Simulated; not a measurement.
Consider the formal exchange of groups at the Si–Sn bond: `CC[SiH2][SnH3]` + `CCN` → `CC[SiH2]N` + `C[CH2][SnH3]`.

Isolated molecules relaxed with PBE0-D4/def2-TZVP; ΔE leaves out vibrations. CBS: MP2 limit from def2 TZ/QZ plus the TZ coupled-cluster correction, frozen cores. DFT in def2-TZVPP. B3LYP here is the variant with VWN-RPA as its local correlation; programs differ in this. Elements past krypton have def2 core potentials. For Sn outer-core shells are correlated without core-valence functions, which leaves a few kJ/mol of doubt a bond. Each species was taken in one conformer, which may not be the lowest.

`CC[SiH2][SnH3]`:

Cartesian coordinates in Å:
```
C -0.836 -1.675 0.359
C 0.494 -1.326 -0.299
Si 1.190 0.339 0.237
Sn -0.419 2.257 -0.320
H -1.613 -0.947 0.109
H -0.750 -1.695 1.449
H -1.195 -2.657 0.040
H 1.247 -2.088 -0.068
H 0.393 -1.318 -1.390
H 1.432 0.341 1.708
H 2.493 0.603 -0.437
H -0.807 2.264 -1.986
H 0.260 3.779 0.059
H -1.891 2.122 0.540
```

`CCN`:

Z-matrix (Å, degrees):
```
C
C 1 1.521
H 1 1.094 2 110.9
H 1 1.094 2 111.5 3 120.1
H 1 1.094 2 110.9 3 -119.7
N 2 1.454 1 115.8 3 59.8
H 2 1.095 1 109.6 3 -178.0
H 2 1.095 1 109.6 3 -62.3
H 6 1.013 2 110.3 1 -58.7
H 6 1.013 2 110.3 1 58.7
```

`CC[SiH2]N`:

```xyz
13

C    -1.393    1.202    0.645
C    -0.552    0.514   -0.426
Si    0.771   -0.603    0.282
N     1.649   -1.368   -0.989
H    -0.778    1.836    1.289
H    -2.167    1.837    0.206
H    -1.893    0.474    1.289
H    -0.065    1.251   -1.073
H    -1.193   -0.087   -1.082
H     0.099   -1.545    1.234
H     1.770    0.173    1.068
H     1.173   -1.974   -1.638
H     2.578   -1.711   -0.805
```

`C[CH2][SnH3]`:

Cartesian coordinates in Å:
```
C 1.177 0.774 0.544
C -0.285 0.743 0.122
Sn -0.919 -1.187 -0.584
H 1.379 0.069 1.355
H 1.842 0.517 -0.284
H 1.468 1.768 0.899
H -0.940 1.014 0.954
H -0.478 1.461 -0.678
H -0.703 -2.352 0.650
H 0.027 -1.645 -1.935
H -2.567 -1.163 -1.043
```

| species | B3LYP energy (Eh) |
| --- | --- |
| `CC[SiH2][SnH3]` | -586.15288 |
| `CCN` | -135.23646 |
| `CC[SiH2]N` | -426.00231 |
| `C[CH2][SnH3]` | -295.41108 |

Work out ΔE.

ΔE = (-426.00231) + (-295.41108) − (-586.15288) − (-135.23646) = -0.02405 Eh = -15.1 kcal/mol. CCSD(T)/CBS gives -16.2 kcal/mol.

Largest T1 diagnostic among the species: 0.012.

From PBE to PBE0 (25 % exact exchange), in def2-TZVPP and without D4, ΔE moves by −0.9 kcal/mol.

Wall-clock times of runs on species here (10 to 14 atoms): PBE0-D4/def2-TZVPP single point (4 runs), 1.2 to 2.7 s each on 2 to 4 threads, plus one NVIDIA H100 GPU for one of the runs; PBE0-D4/def2-TZVP relaxation (4 runs), 7.5 to 25 s each on 2 to 4 threads, plus one NVIDIA H100 GPU for one of the runs; CCSD(T)/def2-TZVPP single point (4 runs), 3.7 s to 2.2 min each on 2 to 4 threads, plus one NVIDIA H100 GPU for one of the runs; PBE0-D4/def2-TZVP vibrational analysis (3 runs), 47 s to 2.2 min each on 2 to 4 threads. They ran on various AMD EPYC and Arm Neoverse processors (where recorded). Some hosts and some GPUs were shared with other jobs. The program was a development build.
